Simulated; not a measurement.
Values are calculated unless marked as measured or tabulated.
Task: The dubnium ion Db10+ is in [Hg] 5f11 6p4. Level of theory: scalar-relativistic Kohn-Sham, r2SCAN, spin-polarised, spherical densities, finite nucleus; meta-GGA in the generalised Kohn-Sham scheme; Fermi nuclear charge, rms radius of each element as measured or else 0.836 A^(1/3) + 0.57 fm (a radial shooting solver on a logarithmic mesh with Libxc functionals). Open shells are filled with parallel spins first. One electron is removed from 5f, 5d, 6p, 6s in turn, with full relaxation. Which removal costs least, and what does each cost?

Result: 6p 183.39 eV; 5f 190.41 eV; 6s 241.20 eV; 5d 357.68 eV. The 6p electron leaves first.

Time and hardware: 5 timed runs behind this took 0.27 to 0.29 s of wall time each (median 0.28 s), on one thread (processor not recorded).
